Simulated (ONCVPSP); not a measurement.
## americium, ONCV: configuration errors across variants

ONCVPSP 4.0.1 input, shortened (lines: element, Z, core and valence counts, functional; n l f; lmax; l rc ep ncon nbas qcut; lloc lpopt rc5 dvloc0; l nproj debl; icmod fcfact rcfact), PBE, scalar-relativistic:

```
  Am 95.00   13    4        4      upf
    1    0    2.00
    2    0    2.00
    2    1    6.00
    3    0    2.00
    3    1    6.00
    3    2   10.00
    4    0    2.00
    4    1    6.00
    4    2   10.00
    4    3   14.00
    5    0    2.00
    5    1    6.00
    5    2   10.00
    5    3    7.00
    6    0    2.00
    6    1    6.00
    7    0    1.50
    3
    0    2.20    0.00    4    9    4.10
    1    1.95    0.00    4    7    4.70
    2    1.75    0.05    4    8    6.50
    3    1.20    0.00    4    9    8.10
    4    5    1.10    1.00
    0    2    3.20
    1    2    1.10
    2    2    2.40
    3    1    1.20
    0    0.00    0.00
```

All-electron excitation energies from the reference (eV): (1) 5f7 6s2 6p6 7s2 -2.552; (2) 5f7 6s2 6p6 7s1 3.841; (3) 5f7 6s2 6p6 7s0 15.716; (4) 5f7 6s2 6p6 7s1 7p1 0.514.

3 further variants failed, have other tests or another functional or relativity, and are left out.

A true bound ghost makes a file unfit for plane-wave use even where its test errors are small: the radial tests pick states by their node count and pass the ghost by.

Errors AE − PS in meV (a dash: test not solved or not reliable):

```csv
change,(1),(2),(3),(4),bound ghosts,GHOST(+) flags above zero
base,+1.8,-2.9,-8.6,-0.6,"s, p, d",d
p: rc 2.3,+1.8,-2.9,-8.8,-0.6,"s, p, d",d
d: qcut 8.4,+1.8,-2.9,-8.6,-0.6,"s, p, d",none
"local potential polynomial inside 0.85 bohr (lpopt 3, dvloc0 1 Ha)",+1.8,-2.9,-8.5,-0.6,"s, p, d",f
"all radii scaled by about 1.05 (s 2.30, p 2.04, d 1.84, f 1.26 bohr); local potential polynomial inside 1.16 bohr (lpopt 5, dvloc0 1 Ha)",+1.9,-2.9,-8.5,-0.5,s,"p, d"
"local potential polynomial inside 1.10 bohr (lpopt 5, dvloc0 9 Ha)",+1.8,-2.9,-8.9,-0.6,"s, d",p
p: rc 1.96,+1.8,-2.9,-8.6,-0.6,"s, p, d",d
```

Give the same row for: f: ncon 5, nbas 10.

+1.8, -2.9, -8.7, -0.6; bound ghosts: s, p, d; GHOST(+) flags above zero: d.

Timing: 8 timed runs behind this took 4.6 to 4.8 s of wall time each (median 4.7 s), on one thread (processor not recorded).
